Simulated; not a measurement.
U LXVIII, 25 electrons, occupied as [Ar] 3d7.

Calculated with a radial shooting solver on a logarithmic mesh with Libxc functionals: scalar-relativistic Kohn-Sham, SCAN, spin-polarised, spherical densities, finite nucleus; open shells are filled with parallel spins first (spin-orbit coupling, left out, can overturn this in heavy ions); meta-GGA in the generalised Kohn-Sham scheme; Fermi nuclear charge, rms radius 5.8571 fm.

Energy parts (hartree):
part                       energy
total                 -23479.8764
kinetic                28241.2438
electron-nucleus      -54498.8834
Hartree                 3070.3635
exchange-correlation    -292.6003

Orbitals (lengths in bohr, moments of r in powers of bohr; r(max) is where P^2 peaks; r(90%) holds 90 % of the orbital's charge):
| orbital | occ. | eigenvalue (hartree) | <1/r> | r(max) | r(90%) | <r> |
|---|---|---|---|---|---|---|
| 1s up | 1 | -4440.169 | 122.6 | 0.008128 | 0.0253 | 0.01365 |
| 1s down | 1 | -4440.141 | 122.6 | 0.008128 | 0.0253 | 0.01365 |
| 2s up | 1 | -970.5489 | 29.03 | 0.04820 | 0.0891 | 0.05710 |
| 2s down | 1 | -969.8686 | 29.05 | 0.04819 | 0.0891 | 0.05707 |
| 2p up | 3 | -835.9946 | 24.25 | 0.04116 | 0.0868 | 0.05313 |
| 2p down | 3 | -835.3795 | 24.26 | 0.04114 | 0.0868 | 0.05310 |
| 3s up | 1 | -360.3562 | 11.08 | 0.1342 | 0.209 | 0.1432 |
| 3s down | 1 | -359.3400 | 11.06 | 0.1343 | 0.210 | 0.1434 |
| 3p up | 3 | -322.0384 | 9.746 | 0.1360 | 0.217 | 0.1457 |
| 3p down | 3 | -321.0539 | 9.726 | 0.1361 | 0.217 | 0.1459 |
| 3d up | 5 | -291.7001 | 9.038 | 0.1102 | 0.201 | 0.1312 |
| 3d down | 2 | -290.5092 | 9.027 | 0.1102 | 0.201 | 0.1314 |

The highest occupied level is 3d down at -7905.2 eV. Spin moment in Bohr magnetons: 3. For comparison, the ionisation energy in NIST's Atomic Spectra Database is 7910 eV (theoretical). In exact Kohn-Sham theory the highest level is minus the ionisation energy; the functional's error, spin-orbit coupling or QED terms that a run lacks, the filling of open shells and the uncertainty of a tabulated value can all part the two. Summed over all electrons, <r^2> = 0.3633 bohr^2, which gives a Langevin (diamagnetic) susceptibility term of -0.288 x 10^-6 cm^3/mol. The electron density at the nucleus is 6.714e+06 e/bohr^3 (large components only). The density falls to 0.001 e/bohr^3 at r = 0.50 bohr. The spin density at the nucleus is -124.8 e/bohr^3 (1s -49.6, 2s -506.4, 3s 431.2).

Empty levels of this run are not shown, since the potential may be unsettled where no density lies.

Time and hardware: the calculation behind this took 0.18 s on one thread (processor not recorded).
